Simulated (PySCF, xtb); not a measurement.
C₂H₅FO₂Si, SMILES O=C(O)[Si@H](C)F.

xtb with GFN2-xTB at its own geometry gives an orbital gap of 3.71 eV and a dipole moment of 2.45 D.

Coordinates come from a B3LYP-D3(BJ)/def2-SVP optimisation. The structure was generated by enumeration; whether it is a known compound was not checked. Other conformers were not sampled.

Problem. What does PBE/def2-TZVP (PySCF) give? (Estimate from the structure and the level; the computed values follow.)

Solution. gap 4.56 eV (levels -6.48 and -1.92 eV), dipole 0.69 D.
